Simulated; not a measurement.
A structure relaxed at r2SCAN-D4/def2-SVP, charge 0, singlet:

```xyz
5

B    -0.609   -1.272   -0.691
B    -1.094   -0.085    0.135
C     1.289    0.801    0.278
C     0.028    0.910    0.566
C     0.387   -0.355   -0.289
```

Give its formula and point group.

the cluster B2C3. Point group Cs (tolerance 0.1 Å).

Summarise the bond lengths by kind (pairs closer than 1.2 times the sum of covalent radii, bridged metal pairs left out).

3 × C–C 1.30 to 1.57 Å; 3 × B–C 1.41 to 1.56 Å; 1 × B–B 1.53 Å.

The restricted singlet is unstable towards broken spin symmetry in Hartree–Fock (as tested in another run); at r2SCAN-D4/def2-SVP this wasn't settled. Another isomer (singlet) lies 0.75 eV lower at PBE0-D4/def2-TZVP; other spin states weren't run for this one.

The r2SCAN-D4/def2-SVP relaxation behind this (5 atoms in its input) took 35 s of wall time on 2 threads of Arm Neoverse V1. The host was shared, and the program was a development build.
